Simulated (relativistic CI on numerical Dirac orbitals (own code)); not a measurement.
**Electric-dipole lines of Ts¹¹²⁺**

These numbers are calculated, not measured: Dirac-Coulomb-Breit CI, separate exchange-only KLI orbitals for each configuration, model QED, unscaled Slater integrals (own radial code, finite nucleus).

Configurations in the expansion (outside the closed core 1s2): 2s2 2p, 2s 2p2, 2p3, 2s2 3s, 2s2 3p, 2s2 3d, 2p2 3s, 2s 2p 3s, 2p2 3p, 2s2 4s, 2p2 3d, 2s2 4p, 2s 2p 3p, 2s2 4d, 2s2 4f, 2s 2p 3d. Levels of other configurations are missing.

```csv
λ vac (Å),Lower,Upper,A (s⁻¹),E lower (eV),E upper (eV)
0.3085,2s2 2p 2P°_1/2 [1],2s2 3d 2D_3/2 [26],1.22e+16,0.0,40189.0
0.3100,2s 2p2 4P_1/2 [2],2s 2p 3d 4D°_1/2 [34],1.55e+16,447.5,40438.0
0.3101,2s 2p2 4P_1/2 [2],2s 2p 3d 2P°_3/2 [33],1.36e+16,447.5,40429.3
0.3441,2s2 2p 2P°_3/2 [3],2s 2p 3p 2D_5/2 [53],5.02e+15,14782.4,50810.2
0.3451,2s2 2p 2P°_1/2 [1],2s 2p 3p 4D_3/2 [20],5.22e+15,0.0,35927.6
0.3559,2s2 2p 2P°_3/2 [3],2s2 4d 2D_5/2 [48],3.44e+15,14782.4,49617.1
0.4723,2s2 2p 2P°_3/2 [3],2s2 3d 2D_5/2 [37],1.05e+16,14782.4,41032.0
0.4729,2s 2p2 4P_3/2 [4],2s 2p 3d 4P°_5/2 [38],9.36e+15,15007.2,41225.1
0.4729,2s 2p2 2D_5/2 [5],2s 2p 3d 2F°_7/2 [39],1.04e+16,15034.8,41252.0
0.4755,2p3 2P°_3/2 [8],2p2 3d 2D_5/2 [42],1.04e+16,15651.3,41726.3
0.4757,2s 2p2 2D_3/2 [6],2s 2p 3d 2F°_5/2 [40],8.32e+15,15205.6,41270.6
0.4757,2s 2p2 2P_1/2 [7],2s 2p 3d 2P°_3/2 [41],7.85e+15,15213.5,41278.2
0.5958,2s 2p2 2D_5/2 [5],2s 2p 3s 4P°_3/2 [18],2.23e+15,15034.8,35845.8
0.8100,2s 2p2 4P_3/2 [4],2p3 4S°_3/2 [12],1.62e+15,15007.2,30314.7
0.8108,2s2 2p 2P°_3/2 [3],2s 2p2 2P_3/2 [11],3.31e+15,14782.4,30073.2
0.8111,2s 2p2 2D_5/2 [5],2p3 2D°_5/2 [13],1.57e+15,15034.8,30321.2
0.8150,2s2 2p 2P°_1/2 [1],2s 2p2 2P_1/2 [7],2.25e+15,0.0,15213.5
0.8154,2s2 2p 2P°_1/2 [1],2s 2p2 2D_3/2 [6],2.20e+15,0.0,15205.6
0.8155,2s 2p2 4P_1/2 [2],2p3 2P°_3/2 [8],1.62e+15,447.5,15651.3
0.8159,2s 2p2 2P_3/2 [11],2p3 2P°_3/2 [43],3.34e+15,30073.2,45269.3
0.8202,2s 2p2 2D_3/2 [6],2p3 2D°_5/2 [13],1.67e+15,15205.6,30321.2
0.8210,2s 2p2 2P_1/2 [7],2p3 4S°_3/2 [12],1.36e+15,15213.5,30314.7
1.3036,2s2 3p 2P°_3/2 [25],2s2 4d 2D_5/2 [48],1.08e+15,40106.3,49617.1
1.3132,2s2 3d 2D_3/2 [26],2s2 4f 2F°_5/2 [49],2.18e+15,40189.0,49630.3
1.4151,2s2 3d 2D_5/2 [37],2s2 4f 2F°_7/2 [50],2.17e+15,41032.0,49793.5
2.7589,2s2 3s 2S_1/2 [15],2s2 3p 2P°_3/2 [25],2.70e+14,35612.3,40106.3
2.7599,2s 2p 3s 4P°_3/2 [18],2s 2p 3p 2D_5/2 [28],2.71e+14,35845.8,40338.1
2.7616,2s 2p 3s 4P°_1/2 [17],2s 2p 3p 4P_3/2 [27],2.30e+14,35823.2,40312.7
2.7660,2s 2p 3p 4D_3/2 [20],2s 2p 3d 2F°_5/2 [32],1.99e+14,35927.6,40410.0
2.7826,2p2 3s 4P_1/2 [23],2p2 3p 2P°_3/2 [35],2.57e+14,36365.4,40821.1
```

Terms are leading LS components. Brackets give the number of a level in order of energy, since labels repeat. The list gives strong lines, with weight on those to low levels, without lines whose two gauges differ by over a factor of 2.5, among the lowest 60 of 132 levels, so that lines to higher ones, which can be the strongest, are missing. Levels whose partners in the same complex of configurations lie outside the list can be far off, and so can their lines. Rates are taken at the computed energies, electric ones in the length gauge.

At this charge energies of transitions that change n are usually good to better than 1 %, and those within a shell (Δn = 0) to a few per cent.

**Question.** From the table, what is the radiative lifetime of 2s2 4d 2D_5/2?

**Answer.** The listed rates from this level add up to about 4.52e+15 s⁻¹, 97 % of its decay; with all channels τ = 2.15e-16 s.

LS names give the leading component of a level, which can be under half, so a name can repeat, a term be missing and a line seem to break the LS rules.

Timing: the calculation behind this needed 0.39 s (wall time) on one thread (processor not recorded).
